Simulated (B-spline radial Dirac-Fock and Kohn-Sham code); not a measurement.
# Ionisation of each subshell: Be⁺

System: beryllium as Be⁺ in the configuration [He] 2s1, inside a Watson sphere of charge -1 and radius 1.6 Å (a model of the Madelung potential; inside it an electron's potential energy is raised by 9.0 eV); nuclear rms radius 2.519 fm (A = 9).

Method: multi-electron Dirac-Fock with separately optimised hole states, Breit and Lamb-shift corrections added in first order. Computed with a radial B-spline solver. Correlation and solid-state effects are left out. Energies are counted from the vacuum level. Subshells whose hole state is unreliable or did not converge are left out.

All terms are in eV, carry their sign (relaxation lowers the binding energy) and add up to the binding energy; ⟨r⟩ is the mean radius of the orbital in the initial state.

```tsv
subshell	−ε (Koopmans)	relaxation	Gaunt	retardation	QED	binding energy	⟨r⟩ (bohr)
L1 (2s)	9.49	0.00	0.00	0.00	0.00	9.48	2.429
```
